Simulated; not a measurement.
`C=[N][AlH][NH2]` + `[SiH3]Br` → `C=[N][AlH][SiH2]Br` + NH₃  (formal exchange of groups at the Al–N bond)

Program: an electronic-structure code. Geometries: PBE0-D4/def2-TZVP. ΔE: electronic, gas phase. CCSD(T)/CBS is the MP2 limit (def2-TZVPP, def2-QZVPP) plus CCSD(T) − MP2 in def2-TZVPP, frozen cores. This one scheme is used for every species. For Br outer-core shells are correlated without core-valence functions, which leaves a few kJ/mol of doubt a bond. Scalar relativity is left out up to krypton. Each species was taken in one conformer, which may not be the lowest.

```
             level  ΔE (kJ/mol)
  CCSD(T)/def2-SVP         75.4
     HF/def2-TZVPP         94.8
SCS-MP2/def2-QZVPP         86.3
      HF/CBS(def2)         96.8
```

Question: What does CCSD(T)/CBS give? (Estimate.)

Answer: the program gave: +74.7 kJ/mol. The listed levels differ from it by 0.7, 20.1, 11.6, 22.1 kJ/mol.

Largest T1 diagnostic among the species: 0.013.

From BLYP to BHLYP (50 % exact exchange), in def2-TZVPP and without D4, ΔE moves by +12.3 kJ/mol. The D4 term adds −6.3 kJ/mol with B3LYP and −3.9 kJ/mol with PBE0; it sums over pairs of atoms, weighted by their polarisabilities, and B3LYP, whose exchange is more repulsive, gets the larger term.

B3LYP here is the variant with VWN-RPA as its local correlation; programs differ in this.

CCSD(T)/CBS has its own doubt, a few kJ/mol and more with outer-core shells, so smaller differences from it don't rank the levels.

Wall-clock times of runs on species here (4 to 10 atoms): CCSD(T)/def2-SVP single point (4 runs), 0.51 to 9 s each; PBE0-D4/def2-TZVP relaxation (4 runs), 2.4 to 79 s each; CCSD(T)/def2-TZVPP single point (4 runs), 1.6 s to 4.2 min each; PBE0-D4/def2-TZVP vibrational analysis (4 runs), 7.5 s to 3.6 min each. They ran on 2 to 4 threads of AMD EPYC 7R13 or Arm Neoverse V1 (where recorded). Some hosts were shared with other jobs. The program was a development build.
